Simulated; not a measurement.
Complexes of Ni with 8 d electrons: binding per atom (eV) at several levels, gas phase, relaxed structures. Core potentials for I in the def2 sets, no spin–orbit coupling. Binding counts from free atoms in the multiplicity of their measured ground term, without zero-point energy. Singlets are spin-restricted. Names give formal oxidation states. A dash marks a value that wasn't run or was left out as unsound. The structures are stationary points that may keep the symmetry of their start. Remarks come from the PBE and PBE0 runs and from stability tests at other levels; not every state was tested.

```csv
species,state,geometry,PBE-D4/def2-SVP,PBE-D4/def2-TZVP,r2SCAN-D4/def2-TZVP,PBE0-D4/def2-SVP,PBE0-D4/def2-TZVP,remarks
cis-NiH2(NH3)2 (NiN2H8),singlet,PBE0-D4/def2-SVP,3.11,3.09,3.02,2.95,2.95,–
trans-NiMe2(CO)2 (C4H6NiO2),singlet,PBE0-D4/def2-SVP,4.61,4.51,4.37,4.35,4.28,–
cis-Ni(SCN)2(PH3)2 (C2H6N2NiP2S2),singlet,PBE-D4/def2-SVP,3.79,3.76,3.60,3.56,3.55,–
trans-NiH2(AsH3)2 (NiAs2H8),singlet,PBE0-D4/def2-SVP,2.48,2.44,2.44,2.33,2.32,–
trans-NiH(PF3)2F (NiP2HF7),singlet,PBE-D4/def2-SVP,3.87,3.90,3.76,3.50,3.59,–
NiI2(H2O)2 (NiI2O2H4),triplet,PBE-D4/def2-SVP,3.17,3.08,3.07,3.05,2.98,–
Ni(methallyl)Me(PH3) (C5H13NiP),singlet,PBE0-D4/def2-SVP,3.97,3.91,3.84,3.85,3.80,–
trans-NiCl2(NCMe)2 (C4H6Cl2N2Ni),singlet,B3LYP-D4/def2-SVP,4.42,4.34,4.19,4.23,–,restricted SCF unstable
```

Run times: 85 timed runs behind this (inputs of 9 to 20 atoms) took 0.95 s to 5.4 min of wall time each (median 12 s), on 4 threads of various Arm Neoverse and Intel Xeon processors. For example: PBE-D4/def2-SVP single point (8 runs, 9 to 20 atoms), 0.95 to 5.5 s each; PBE0-D4/def2-SVP relaxation (4 runs, 11 to 20 atoms), 19 to 78 s each. Each time covers all that its run computed. The hosts were shared with other jobs. The program was a development build.
